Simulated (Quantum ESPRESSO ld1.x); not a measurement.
Input (ld1.x (Quantum ESPRESSO 7.5)):

```
 &input
    atom='Pa',
    iswitch=1,
    rel=2,
    dft='PW',
    config='[Rn] 5f2 6d0.5 7s2 7d0.5',
    rel_dist='average',
    verbosity='high',
    lsmall=.true.,
    prefix='ld1',
    max_out_wfc=37,
    file_charge='ld1.rho',
 /
```

Output (excerpt):

```
     Program LD1 v.7.5 starts

 classical turning point too close to mesh           7           2           2
 classical turning point too close to mesh           7           2          -3
     --------------------------- All-electron run ----------------------------

     dirac relativistic calculation

     atomic number is 91.00
     dft =PW   lsd =0 sic =0 latt =0  beta=0.20 tr2=1.0E-14
     Exchange-correlation= PW
                           (   1   4   0   0   0   0   0)
     mesh =2141 r(mesh) = 100.39782 a.u. xmin = -8.00 dx = 0.00800
     1 Ry =  13.60569312 eV, c = 137.03599908

     n l j   nl                  e(Ry)          e(Ha)          e(eV)
     Spin orbit split results
     1 0 0.5 1S 1( 2.00)   -8284.218104149   -4142.109052074-112712.5292890
     2 0 0.5 2S 1( 2.00)   -1540.913636204    -770.456818102 -20965.1980632
     2 1 0.5 2P 1( 2.00)   -1485.392041103    -742.696020552 -20209.7882786
     2 1 1.5 2P 1( 4.00)   -1219.045063191    -609.522531596 -16585.9530329
     3 0 0.5 3S 1( 2.00)    -387.535362121    -193.767681060  -5272.6872113
     3 1 0.5 3P 1( 2.00)    -362.322095300    -181.161047650  -4929.6432403
     3 1 1.5 3P 1( 4.00)    -301.140694178    -150.570347089  -4097.2278718
     4 0 0.5 4S 1( 2.00)     -98.041282698     -49.020641349  -1333.9196058
     4 1 0.5 4P 1( 2.00)     -86.737065095     -43.368532548  -1180.1178901
     4 1 1.5 4P 1( 4.00)     -70.858199263     -35.429099632   -964.0749144
     3 2 1.5 3D 1( 4.00)    -261.036465393    -130.518232697  -3551.5820421
     3 2 2.5 3D 1( 6.00)    -248.549161569    -124.274580784  -3381.6836183
     5 0 0.5 5S 1( 2.00)     -21.737647707     -10.868823853   -295.7557639
     5 1 0.5 5P 1( 2.00)     -17.386179752      -8.693089876   -236.5510263
     5 1 1.5 5P 1( 4.00)     -13.666710991      -6.833355495   -185.9450757
     4 2 1.5 4D 1( 4.00)     -52.800129874     -26.400064937   -718.3823639
     4 2 2.5 4D 1( 6.00)     -49.872224213     -24.936112106   -678.5461780
     6 0 0.5 6S 1( 2.00)      -3.534289922      -1.767144961    -48.0864641
     5 2 1.5 5D 1( 4.00)      -7.314730282      -3.657365141    -99.5219755
     5 2 2.5 5D 1( 6.00)      -6.767501715      -3.383750857    -92.0765515
     4 3 2.5 4F 1( 6.00)     -26.137395049     -13.068697525   -355.6173761
     4 3 3.5 4F 1( 8.00)     -25.382544567     -12.691272284   -345.3471121
     6 1 0.5 6P 1( 2.00)      -2.287088183      -1.143544091    -31.1174200
     6 1 1.5 6P 1( 4.00)      -1.677844929      -0.838922464    -22.8282432
     5 3 2.5 5F 1( 0.86)      -0.379848477      -0.189924239     -5.1681018
     5 3 3.5 5F 1( 1.14)      -0.327671370      -0.163835685     -4.4581961
     6 2 1.5 6D 1( 0.20)      -0.353557044      -0.176778522     -4.8103886
     6 2 2.5 6D 1( 0.30)      -0.314741299      -0.157370650     -4.2822735
     7 0 0.5 7S 1( 2.00)      -0.441636510      -0.220818255     -6.0087708
     7 2 1.5 7D 1( 0.20)      -0.033706124      -0.016853062     -0.4585952
     7 2 2.5 7D 1( 0.30)      -0.032842449      -0.016421224     -0.4468443
     Averaged results
     1 0     1S 1( 2.00)   -8284.218104149   -4142.109052074-112712.5292890
     2 0     2S 1( 2.00)   -1540.913636204    -770.456818102 -20965.1980632
     2 1     2P 1( 6.00)   -1307.827389162    -653.913694581 -17793.8981148
     3 0     3S 1( 2.00)    -387.535362121    -193.767681060  -5272.6872113
     3 1     3P 1( 6.00)    -321.534494552    -160.767247276  -4374.6996613
     4 0     4S 1( 2.00)     -98.041282698     -49.020641349  -1333.9196058
     4 1     4P 1( 6.00)     -76.151154541     -38.075577270  -1036.0892396
     3 2     3D 1(10.00)    -253.544083099    -126.772041549  -3449.6429878
     5 0     5S 1( 2.00)     -21.737647707     -10.868823853   -295.7557639
     5 1     5P 1( 6.00)     -14.906533911      -7.453266956   -202.8137259
     4 2     4D 1(10.00)     -51.043386477     -25.521693239   -694.4806524
     6 0     6S 1( 2.00)      -3.534289922      -1.767144961    -48.0864641
     5 2     5D 1(10.00)      -6.986393142      -3.493196571    -95.0547211
     4 3     4F 1(14.00)     -25.706051917     -12.853025958   -349.7486538
     6 1     6P 1( 6.00)      -1.880926013      -0.940463007    -25.5913021
     5 3     5F 1( 2.00)      -0.350032988      -0.175016494     -4.7624414
     6 2     6D 1( 0.50)      -0.330267597      -0.165133799     -4.4935196
     7 0     7S 1( 2.00)      -0.441636510      -0.220818255     -6.0087708
     7 2     7D 1( 0.50)      -0.033187919      -0.016593959     -0.4515446

     final scf error:  7.7E-15 reached in  36 iterations

     Etot =  -54576.316309 Ry,  -27288.158155 Ha, -742548.611485 eV

     Ekin =   66563.161199 Ry,   33281.580600 Ha,  905637.944574 eV
     Encl = -140621.035207 Ry,  -70310.517604 Ha,-1913246.651667 eV
     Eh   =   20391.831530 Ry,   10195.915765 Ha,  277445.002015 eV
     Exc  =    -910.273831 Ry,    -455.136916 Ha,  -12384.906407 eV

     normalization and overlap integrals

     s(1S/1S) =  1.000000  <r> =   0.0139  <r2> =    0.0003  r(max) =   0.0083
     LC norm =  0.87568407 + SC norm =  0.12431593 =  1.00000000
     s(2S/2S) =  1.000000  <r> =   0.0575  <r2> =    0.0040  r(max) =   0.0491
     LC norm =  0.97077679 + SC norm =  0.02922321 =  1.00000000
     s(2P/2P) =  1.000000  <r> =   0.0466  <r2> =    0.0028  r(max) =   0.0359
     LC norm =  0.97065898 + SC norm =  0.02934102 =  1.00000000
     s(2P/2P) =  1.000000  <r> =   0.0567  <r2> =    0.0039  r(max) =   0.0442
     LC norm =  0.97509163 + SC norm =  0.02490837 =  1.00000000
     s(3S/3S) =  1.000000  <r> =   0.1496  <r2> =    0.0258  r(max) =   0.1388
     LC norm =  0.98999278 + SC norm =  0.01000722 =  1.00000000
     s(3P/3P) =  1.000000  <r> =   0.1407  <r2> =    0.0232  r(max) =   0.1291
     LC norm =  0.99003858 + SC norm =  0.00996142 =  1.00000000
     s(3P/3P) =  1.000000  <r> =   0.1589  <r2> =    0.0293  r(max) =   0.1468
     LC norm =  0.99134393 + SC norm =  0.00865607 =  1.00000000
     s(4S/4S) =  1.000000  <r> =   0.3258  <r2> =    0.1200  r(max) =   0.3113
     LC norm =  0.99638415 + SC norm =  0.00361585 =  1.00000000
     s(4P/4P) =  1.000000  <r> =   0.3243  <r2> =    0.1199  r(max) =   0.3064
     LC norm =  0.99648446 + SC norm =  0.00351554 =  1.00000000
     s(4P/4P) =  1.000000  <r> =   0.3608  <r2> =    0.1479  r(max) =   0.3400
     LC norm =  0.99699272 + SC norm =  0.00300728 =  1.00000000
     s(3D/3D) =  1.000000  <r> =   0.1370  <r2> =    0.0220  r(max) =   0.1127
     LC norm =  0.99144665 + SC norm =  0.00855335 =  1.00000000
     s(3D/3D) =  1.000000  <r> =   0.1424  <r2> =    0.0237  r(max) =   0.1173
     LC norm =  0.99177499 + SC norm =  0.00822501 =  1.00000000
     s(5S/5S) =  1.000000  <r> =   0.6822  <r2> =    0.5206  r(max) =   0.6448
     LC norm =  0.99884918 + SC norm =  0.00115082 =  1.00000000
     s(5P/5P) =  1.000000  <r> =   0.7111  <r2> =    0.5681  r(max) =   0.6657
     LC norm =  0.99894315 + SC norm =  0.00105685 =  1.00000000
     s(5P/5P) =  1.000000  <r> =   0.7911  <r2> =    0.7026  r(max) =   0.7387
     LC norm =  0.99911567 + SC norm =  0.00088433 =  1.00000000
     s(4D/4D) =  1.000000  <r> =   0.3581  <r2> =    0.1478  r(max) =   0.3293
     LC norm =  0.99719811 + SC norm =  0.00280189 =  1.00000000
     s(4D/4D) =  1.000000  <r> =   0.3691  <r2> =    0.1568  r(max) =   0.3373
     LC norm =  0.99732150 + SC norm =  0.00267850 =  1.00000000
     s(6S/6S) =  1.000000  <r> =   1.5094  <r2> =    2.5452  r(max) =   1.3787
     LC norm =  0.99972183 + SC norm =  0.00027817 =  1.00000000
     s(5D/5D) =  1.000000  <r> =   0.8916  <r2> =    0.9036  r(max) =   0.8002
     LC norm =  0.99930629 + SC norm =  0.00069371 =  1.00000000
     s(5D/5D) =  1.000000  <r> =   0.9204  <r2> =    0.9628  r(max) =   0.8262
     LC norm =  0.99934408 + SC norm =  0.00065592 =  1.00000000
     s(4F/4F) =  1.000000  <r> =   0.3597  <r2> =    0.1519  r(max) =   0.2897
     LC norm =  0.99766292 + SC norm =  0.00233708 =  1.00000000
     s(4F/4F) =  1.000000  <r> =   0.3652  <r2> =    0.1564  r(max) =   0.2920
     LC norm =  0.99771307 + SC norm =  0.00228693 =  1.00000000
     s(6P/6P) =  1.000000  <r> =   1.6918  <r2> =    3.2180  r(max) =   1.5176
     LC norm =  0.99977910 + SC norm =  0.00022090 =  1.00000000
     s(6P/6P) =  1.000000  <r> =   1.9303  <r2> =    4.1962  r(max) =   1.7111
     LC norm =  0.99982950 + SC norm =  0.00017050 =  1.00000000
     s(5F/5F) =  1.000000  <r> =   1.5622  <r2> =    3.0855  r(max) =   1.1020
     LC norm =  0.99973654 + SC norm =  0.00026346 =  1.00000000
     s(5F/5F) =  1.000000  <r> =   1.6183  <r2> =    3.3385  r(max) =   1.1288
     LC norm =  0.99975043 + SC norm =  0.00024957 =  1.00000000
     s(6D/6D) =  1.000000  <r> =   3.0180  <r2> =   10.6697  r(max) =   2.3753
     LC norm =  0.99993189 + SC norm =  0.00006811 =  1.00000000
     s(6D/6D) =  1.000000  <r> =   3.1787  <r2> =   11.8554  r(max) =   2.4921
     LC norm =  0.99993895 + SC norm =  0.00006105 =  1.00000000
     s(7S/7S) =  1.000000  <r> =   3.9211  <r2> =   17.2671  r(max) =   3.4320
     LC norm =  0.99995933 + SC norm =  0.00004067 =  1.00000000
     s(7D/7D) =  1.000000  <r> =  14.8999  <r2> =  249.4280  r(max) =  13.5874
     LC norm =  0.99999786 + SC norm =  0.00000214 =  1.00000000
     s(7D/7D) =  1.000000  <r> =  15.2253  <r2> =  259.4091  r(max) =  13.9174
     LC norm =  0.99999796 + SC norm =  0.00000204 =  1.00000000

     LC charge = 90.27362430 + SC charge =  0.72637570 = 91.00000000

     ------------------------ End of All-electron run ------------------------
```

Run on one thread of a shared host, so times are rough (Intel(R) Xeon(R) Processor @ 2.60GHz): 0.95 s of CPU time, 1.6 s wall, 36 iterations on 2141 mesh points.
